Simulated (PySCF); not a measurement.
**$^{29}$Si chemical shifts**

PySCF calculation with geometry from GFN2-xTB and shieldings: GIAO PBE0/pcSseg-1; equivalent nuclei averaged, no relativistic terms, in vacuum, one computed conformer.

Shieldings were converted by a linear fit to measured shifts: $^{29}$Si: δ = 279.94 − 0.822σ (rms 8.9 ppm, 72 shifts, 25.8 ppm with the 6 outliers that the fit left out vs TMS, solution or neat liquid). Occasional misses reach two or three times the rms, and more in compound classes unlike the fitted ones.

**Question.** Give the $^{29}$Si shifts of `Cl[SiH2][Si@@H](Cl)c1cccs1`, `N[Si@@H]1COC[SiH2]N1`, `[SiH3]O[SiH]1NCCN1`, `CN(C)[SiH2]C#N`, `C=CCC[SiH2][SiH2]C(F)(F)F`, `CC(=O)[C@@H]1C[C@]1([SiH3])C(Cl)Cl`.

**Answer.** 
```json
{"compound": "[Cl:1][SiH2:2][Si@@H:3]([Cl:4])[c:5]1[cH:6][cH:7][cH:8][s:9]1", "environment": "Si3: silicon bonded to C, Cl, Si, H", "δ (ppm)": "-24.6"}
{"compound": "[Cl:1][SiH2:2][Si@@H:3]([Cl:4])[c:5]1[cH:6][cH:7][cH:8][s:9]1", "environment": "Si2: silicon bonded to Cl, Si, 2 H", "δ (ppm)": "-38.2"}
{"compound": "[NH2:1][Si@@H:2]1[CH2:3][O:4][CH2:5][SiH2:6][NH:7]1", "environment": "Si2: silicon bonded to C, 2 N, H, in a 6-membered ring", "δ (ppm)": "-35.1"}
{"compound": "[NH2:1][Si@@H:2]1[CH2:3][O:4][CH2:5][SiH2:6][NH:7]1", "environment": "Si6: silicon bonded to C, N, 2 H, in a 6-membered ring", "δ (ppm)": "-43.1"}
{"compound": "[SiH3:1][O:2][SiH:3]1[NH:4][CH2:5][CH2:6][NH:7]1", "environment": "Si3: silicon bonded to 2 N, O, H, in a 5-membered ring", "δ (ppm)": "-41.7"}
{"compound": "[SiH3:1][O:2][SiH:3]1[NH:4][CH2:5][CH2:6][NH:7]1", "environment": "Si1: silicon bonded to O, 3 H", "δ (ppm)": "-46.8"}
{"compound": "CN(C)[SiH2]C#N", "environment": "silicon bonded to C, N, 2 H", "δ (ppm)": "-55.4"}
{"compound": "[CH2:1]=[CH:2][CH2:3][CH2:4][SiH2:5][SiH2:6][C:7]([F:8])([F:9])[F:10]", "environment": "Si5: silicon bonded to C, Si, 2 H", "δ (ppm)": "-65.1"}
{"compound": "[CH2:1]=[CH:2][CH2:3][CH2:4][SiH2:5][SiH2:6][C:7]([F:8])([F:9])[F:10]", "environment": "Si6: silicon bonded to C, Si, 2 H", "δ (ppm)": "-66.4"}
{"compound": "CC(=O)[C@@H]1C[C@]1([SiH3])C(Cl)Cl", "environment": "silicon bonded to C, 3 H", "δ (ppm)": "-55.5"}
```

**Question.** Order these by $^{29}$Si shift, lowest first.
A. CN(C)[SiH2]C#N
B. FCc1cccc(O[SiH3])c1
C. Cc1nn([SiH](C)C)nc1Cl

**Answer.** A (-55.4 ppm, silicon bonded to C, N, 2 H), B (-42.5 ppm, silicon bonded to O, 3 H), C (-4.2 ppm, silicon bonded to 2 C, N, H).

Time and hardware: 9 timed runs behind this (PBE0/pcSseg-1 NMR shielding; inputs of 14 to 21 atoms) took 17 s to 2.4 min of wall time each (median 48 s), on one thread of various Arm Neoverse and Intel Xeon processors (where recorded). Some hosts were shared with other jobs.
